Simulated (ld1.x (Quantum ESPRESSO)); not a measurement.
cadmium: PAW pseudisation with PBE, fully relativistic reference atom.

```json
{
 "Element": "Cd",
 "Generator": "ld1.x (Quantum ESPRESSO) 7.5",
 "Type": "PAW",
 "Functional": "PBE",
 "Relativity": "fully relativistic",
 "Frozen core": "[Kr]",
 "Valence charge": "12",
 "Reference configuration": "4d10 5s1.5 5p0 (charge +0.5)",
 "Partial waves": "5s (bound): rcut 0.90, rcutus 1.05 bohr; 5s channel at 1.05 Ry: rcut 0.90, rcutus 1.05 bohr; 5p (bound, empty): rcut 3.25, rcutus 3.75 bohr; 5p channel at 1.85 Ry: rcut 3.25, rcutus 3.75 bohr; 4d (bound): rcut 1.70, rcutus 1.80 bohr; 4d channel at -0.2 Ry: rcut 1.70, rcutus 1.80 bohr; 4f channel at 0.15 Ry: rcut 2.45, rcutus 3.30 bohr; 4f channel at 1.75 Ry: rcut 2.45, rcutus 3.30 bohr",
 "Local potential": "all-electron potential smoothed inside 1.65 bohr (lloc = -2)",
 "Core correction": "Bessel-smoothed model core inside 0.60 bohr",
 "Augmentation charge": "GAUSS, radius 1.00 bohr"
}
```

Open shells are filled in proportion to 2j + 1 (rel_dist='average').

All-electron outer shells of the reference configuration (PBE, scalar-relativistic, ld1.x):

| shell | level (eV) | outermost node (bohr) | outermost maximum (bohr) |
| --- | --- | --- | --- |
| 4p | -71.22 | 0.43 | 0.84 |
| 4d | -15.95 | 0.42 | 0.98 |
| 5s | -9.23 | 1.06 | 2.29 |
| 5p | -4.11 | 1.19 | 3.02 |

Task: Does the generator finish with these settings?

Result: No. ld1.x (Quantum ESPRESSO) 7.5 stopped with "run_pseudo: Errors in PS-KS equation": the pseudo-atom solver did not find the valence states with the expected number of nodes, which is the usual sign of a ghost state. The 5s radius of 1.05 bohr lies inside the outermost node of the all-electron wave at 1.06 bohr. Before that it printed "Warning: n=1, l=0 expected 0 nodes, found 1".

Time and hardware: the run behind this lasted 1.3 s of wall time on one thread (processor not recorded).
